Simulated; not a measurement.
The numbers below are computed, except where a source is named.
Correlation energies from several functionals, in hartree. Species: Rb4+ [Ar] 3d10 4s2 4p3; Sr [Kr] 5s2; Cd [Kr] 4d10 5s2; Zr4+ [Kr]; Ga2+ [Ar] 3d10 4s1. Code: a radial shooting solver on a logarithmic mesh with Libxc functionals. Model: non-relativistic Kohn-Sham, exchange-only LDA, spin-polarised, spherical densities, point nucleus. Every spin shell is full or empty, so the densities are truly spherical. Functionals are evaluated on that one density, not self-consistently.

functional     Rb4+       Sr       Cd     Zr4+     Ga2+
PW92        -3.1293  -3.4387  -4.5479  -3.4728  -2.6601
PZ          -3.1234  -3.4371  -4.5461  -3.4712  -2.6553
Chachiyo    -3.0839  -3.3900  -4.4868  -3.4264  -2.6204
PBE         -1.6447  -1.8453  -2.5306  -1.8530  -1.4010
PBEsol      -1.8846  -2.1108  -2.8675  -2.1158  -1.6043
LYP         -1.6385  -1.8342  -2.4236  -1.8257  -1.4178
P86         -1.8757  -2.1092  -2.8715  -2.1120  -1.5879
PW91        -1.7944  -2.0024  -2.7338  -2.0164  -1.5235
AM05        -2.8957  -3.1780  -4.2319  -3.2164  -2.4534
SCAN        -1.6503  -1.8552  -2.5388  -1.8428  -1.4121
B95         -2.0123  -2.2286  -3.0745  -2.2725  -1.6864
Tao-Mo      -1.5742  -1.7653  -2.4436  -1.7758  -1.3372

Run times: 5 timed runs behind this took 0.15 to 0.2 s of wall time each (median 0.16 s), on one thread (processor not recorded).
